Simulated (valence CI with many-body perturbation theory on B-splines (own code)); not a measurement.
# Basis-set convergence for Rg LXXXI

Calculated by valence CI with perturbative core correlation (CI+MBPT): three valence electrons over a frozen Dirac-Fock core [Ar] 3d10, a basis of 9 s, 9 p, 8 d, 6 f, 3 g, 1 h functions for each j, with the one-electron correlation potential Σ1 (screened to all orders), the two-electron term Σ2, the three-electron term Σ3, Breit, model QED; selected single and double excitations, second order for the rest, scaled by the run's own slope (own B-spline code, finite nucleus).

The last digits are not significant, and no measured levels were compared; by estimate large intervals hold to a few tenths of a per cent, small ones and those within an open d or f shell to about a per cent. The start configuration was taken from a lighter ion of the sequence.

The reference run has the lowest level (4s^2 4p1/2) J=1/2 and an ionisation energy of 7556.92 eV. Its largest variational space holds 9358 state functions.

Levels are named by their leading jj configuration (3d3/2^4 stands for four electrons in 3d with j = 3/2), which in mixed levels can hold well under half, so a name can repeat and another be missing. Letters in brackets count levels of one name in rising energy.

Changed runs:
A. basis 6 s, 6 p, 5 d, 3 f, 1 g
B. basis 5 s, 5 p, 4 d, 2 f

Excitation energies of the reference run in cm⁻¹, and shifts in cm⁻¹:

| Level | Reference | A | B |
| --- | --- | --- | --- |
| (4s 4p1/2^2) J=1/2 | 1677840 | +13 | +99 |
| (4s^2 4p3/2) J=3/2 | 7373950 | -87 | -288 |
| (4s 4p1/2 4p3/2) J=3/2 [a] | 8838540 | -239 | -893 |
| (4s 4p1/2 4p3/2) J=5/2 | 8968030 | -63 | -274 |
| (4s 4p1/2 4p3/2) J=3/2 [b] | 9123750 | -12 | +1.4 |
| (4s 4p1/2 4p3/2) J=1/2 | 9149350 | -15 | +28 |
| (4s^2 4d3/2) J=3/2 | 9830250 | +41 | +658 |
| (4p1/2^2 4p3/2) J=3/2 | 10794700 | -83 | -237 |
| (4s^2 4d5/2) J=5/2 | 11138100 | -33 | +368 |
| (4s 4p1/2 4d3/2) J=3/2 [a] | 11168300 | -253 | -644 |
| (4s 4p1/2 4d3/2) J=5/2 | 11296000 | -83 | +18 |
| (4s 4p1/2 4d3/2) J=1/2 | 11482000 | +17 | +676 |
| Ionisation energy (eV) | 7556.92 | -0.044 | -0.14 |

Cost: 3 timed runs behind this took 18 to 29 s of wall time each, on one thread of Arm Neoverse V2. The hosts were shared with other jobs.
